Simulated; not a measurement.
Consider the formal exchange of groups at the Si–B bond: `F[B]([AlH2])[SiH3]` + `C=C(C)F` → `C=C(C)[SiH3]` + `F[B](F)[AlH2]`.

Gas-phase electronic energies from the program, PBE0-D4/def2-TZVP geometries. CBS: MP2 limit from def2 TZ/QZ plus the TZ coupled-cluster correction, frozen cores. Functionals use def2-TZVPP.

`F[B]([AlH2])[SiH3]`:

Cartesian coordinates in Å:
```
F 0.657 1.989 0.594
B 0.219 0.761 0.326
Al -0.850 -0.358 1.848
Si 0.579 -0.007 -1.540
H -0.066 -1.308 2.857
H -2.440 -0.316 1.929
H -0.741 -0.236 -2.199
H 1.428 0.824 -2.438
H 1.213 -1.349 -1.379
```

`C=C(C)F`:

Z-matrix (Å, degrees):
```
C
C 1 1.480
H 1 1.093 2 110.3
H 1 1.093 2 110.3 3 118.5
H 1 1.089 2 110.7 3 -120.7
F 2 1.347 1 111.9 3 -59.2
C 2 1.321 1 128.8 3 120.8
H 7 1.082 2 120.9 1 180.0
H 7 1.080 2 120.0 1 -0.0
```

`C=C(C)[SiH3]`:

```xyz
12

C    -0.478    0.617    1.400
C    -0.103   -0.005    0.283
C    -0.133   -1.499    0.158
Si    0.480    0.999   -1.181
H    -0.457    1.698    1.492
H    -0.823    0.064    2.271
H    -0.777   -1.812   -0.669
H    -0.498   -1.971    1.074
H     0.865   -1.896   -0.057
H     1.867    0.610   -1.560
H     0.447    2.447   -0.846
H    -0.389    0.747   -2.365
```

`F[B](F)[AlH2]`:

Cartesian coordinates in Å:
```
F 0.119 -2.041 0.614
B -0.457 -0.849 0.541
F -1.623 -0.753 1.165
Al 0.434 0.806 -0.513
H 0.117 1.036 -2.052
H 1.410 1.802 0.246
```

```tsv
level	ΔE (kcal/mol)
r2SCAN0	-58.7
CAM-B3LYP	-58.5
```

What does CCSD(T)/CBS give? (An estimate is asked.)

The program gave: -60.9 kcal/mol. The listed levels differ from it by 2.2, 2.4 kcal/mol.

What do rigid-rotor, harmonic-oscillator terms from PBE0-D4/def2-TZVP frequencies (298.15 K, 1 bar) make of the CCSD(T)/CBS value? (Estimate.)

The program gave: ΔZPE = +1.0 kcal/mol, ΔH = -60.2 kcal/mol, ΔS = -22 J/(mol·K), ΔG = -58.6 kcal/mol. Modes under 50 cm⁻¹ make the entropy rough.

Largest T1 diagnostic among the species: 0.015.

The D4 term adds −1.1 kcal/mol with B3LYP and −0.6 kcal/mol with PBE0; it sums over pairs of atoms, weighted by their polarisabilities, and B3LYP, whose exchange is more repulsive, gets the larger term. From BLYP to BHLYP (50 % exact exchange), in def2-TZVPP and without D4, ΔE moves by −4.5 kcal/mol. Leaving LDA and LC-ωPBE aside and taking each functional with its dispersion term where it has one, the values, not all of them listed here, spread over 6.3 kcal/mol, from BHLYP-D4 to PBE-D4. LDA lies −0.8 kcal/mol from PBE without D4.

B3LYP here is the variant with VWN-RPA as its local correlation; programs differ in this.

CCSD(T)/CBS has its own doubt, a few kJ/mol and more with outer-core shells, so smaller differences from it don't rank the levels.

Wall times of runs on species here (6 to 12 atoms): LC-wPBE/def2-TZVPP single point (4 runs), 1.3 to 3.7 s each; PBE-D4/def2-TZVPP single point (4 runs), 1.3 to 3.6 s each; PBE0-D4/def2-TZVPP single point (4 runs), 1.4 to 3.7 s each; PBE0-D4/def2-TZVP relaxation (4 runs), 11 to 95 s each; CCSD(T)/def2-TZVPP single point (4 runs), 29 s to 3.9 min each; PBE0-D4/def2-TZVP vibrational analysis (4 runs), 53 s to 3 min each. They ran on 2 to 4 threads of Arm Neoverse V1 or Intel Xeon Platinum 8375C. The hosts were shared, and the program was a development build.
